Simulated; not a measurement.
## Reading a saddle point

A first-order saddle point of Si$_{4}$H$_{10}$Cl$_{2}$, closed shell, PBE0-D4/def2-TZVP, with one imaginary mode of 646i cm⁻¹:

```tsv
atom	x (Å)	y (Å)	z (Å)
Si1	-0.1291	0.4792	0.2000
Si2	2.1704	-0.6961	-0.2544
Si3	-1.1041	1.2224	-1.7821
Si4	-1.1864	-0.3734	2.0944
Cl5	1.1333	2.0442	0.8712
H6	0.4878	-1.0125	-0.4005
Cl7	-1.0533	-1.8241	-0.7642
H8	2.6898	-0.6144	1.1261
H9	2.3420	-2.0604	-0.8133
H10	2.7084	0.3290	-1.1721
H11	-2.5405	0.8621	-1.7658
H12	-0.3936	0.5742	-2.9116
H13	-0.9448	2.6993	-1.8781
H14	-1.0598	0.6074	3.2066
H15	-2.6151	-0.6008	1.7741
H16	-0.5049	-1.6364	2.4697
```

Basis: def2-TZVPP and def2-QZVPP; cores frozen in the correlated methods. Extrapolation: Hartree–Fock as exp(−7.88 √X), correlation as X^−2.97.

(1) Which contacts change along the imaginary mode, and what lies on either side? (Judge from chemistry; the calculation decides.)

(2) Which side is lower, and how far does the saddle lie above each? (To be estimated.)

The T1 diagnostic stays at or below 0.014. The end structure is not quite a true minimum (one mode of 33i cm⁻¹).

Results:

(1) The calculation gives: The step is Si₄H₉Cl ([SiH3][Si]([SiH3])([SiH3])[Cl]) + HCl → Si₃H₆Cl₂ ([SiH3][Si]([SiH3])([Cl])[Cl]) + SiH₄, with the molecules in contact on both sides. Shortening one way: Si1–Cl7, Si2–H6; lengthening the same way: Si1–Si2, H6–Cl7.
| pair | one side (Å) | saddle (Å) | other side (Å) |
| --- | --- | --- | --- |
| Si1–Cl7 | 3.68 | 2.66 | 2.06 |
| Si2–H6 | 3.09 | 1.72 | 1.48 |
| Si1–Si2 | 2.34 | 2.62 | 5.00 |
| H6–Cl7 | 1.28 | 1.78 | 3.32 |

(2) By the calculation: The side with Si1–Cl7, Si2–H6 short is lower by 85.5 kJ/mol; the saddle lies 211.9 kJ/mol above it and 126.4 kJ/mol above the other (CCSD(T) at an estimated basis limit (MP2 extrapolated from triple and quadruple zeta, plus CCSD(T) − MP2 in triple zeta); electronic energies).

Labels in which every atom is bracketed show which atoms are joined, not bond orders.

For scale, one of the runs: CCSD(T)/def2-TZVPP, 392 basis functions, launched by `dft run in.yaml --threads 4 --pin off --events-out ev --progress --plain --max-ram 41984MiB --backend cuda --devices 0, --max-vram 37GiB`. Time: 16 s of wall clock on 4 CPU threads of an AMD EPYC 7R13 and a share of one NVIDIA H100; the host was shared. Peak host memory: 0.9 GiB.
